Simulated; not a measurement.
`BC1(C)C=N1` + `[NH2][GeH3]` → `B[NH][GeH3]` + `CC1C=N1` at 700 K and 1 bar (ligand exchange at a B–C bond).

Calculated with an electronic-structure code (gas phase, PBE0-D4/def2-TZVP geometries, no zero-point term in ΔE). CCSD(T)/CBS is the MP2 limit (def2-TZVPP, def2-QZVPP) plus CCSD(T) − MP2 in def2-TZVPP, frozen cores. For Ge outer-core shells are correlated without core-valence functions, which leaves a few kJ/mol of doubt a bond. Scalar relativity is left out up to krypton.

```csv
species,CCSD(T)/CBS energy (Eh),H − E (kJ/mol),S (J/(mol·K))
`BC1(C)C=N1`,-197.16328,291.7,427.2
`[NH2][GeH3]`,-2133.81884,177.8,349.1
`B[NH][GeH3]`,-2159.24687,224.6,400.9
`CC1C=N1`,-171.78490,247.0,361.6
```

H − E and S are ideal-gas, rigid-rotor, harmonic terms from PBE0-D4/def2-TZVP, for one conformer and one mirror image of each species. 1 Eh = 2625.50 kJ/mol, R = 8.31446 J/(mol·K).

Q: By hand: ΔE, ΔH, ΔS and ΔG.

A: ΔE = (-2159.24687) + (-171.78490) − (-197.16328) − (-2133.81884) = -0.04965 Eh = -130.4 kJ/mol. Δ(H − E) = 224.6 + 247.0 − 291.7 − 177.8 = 2.1, so ΔH = -128.3 kJ/mol. ΔS = 400.9 + 361.6 − 427.2 − 349.1 = -13.8 J/(mol·K). ΔG = -128.3 − 700 × (-13.8)/1000 = -118.6 kJ/mol.

Q: By hand: the equilibrium constant, and the temperature at which ΔG would vanish if ΔH and ΔS stayed fixed.

A: log₁₀ K = −ΔG/(RT ln 10) = 8.8. ΔG = 0 at ΔH/ΔS = 9297 K, far beyond where these terms or the molecules hold.

The number of gas molecules stays the same, so ΔS is small and ΔH decides. A doubt of 5 kJ/mol in ΔE shifts log₁₀ K by 0.4 here. Other conformers and mirror images would add mixing entropy, several J/(mol·K) or more a flexible species. These are equilibria of isolated gas molecules and say nothing of rates. Largest T1 diagnostic: 0.013 (customary marks: 0.02 for closed shells, 0.045 for open ones).

Wall times of runs on species here (7 to 11 atoms): PBE0-D4/def2-TZVPP single point (4 runs), 1.4 to 3.2 s each; MP2/def2-QZVPP single point (4 runs), 9 to 32 s each; PBE0-D4/def2-TZVP relaxation (4 runs), 9 to 57 s each; CCSD(T)/def2-TZVPP single point (4 runs), 19 s to 8.7 min each; PBE0-D4/def2-TZVP vibrational analysis (4 runs), 38 s to 3.2 min each. They ran on 2 threads of Arm Neoverse V1 or Arm Neoverse V2 (where recorded). Some hosts were shared, so the times are rough. The program was a development build.
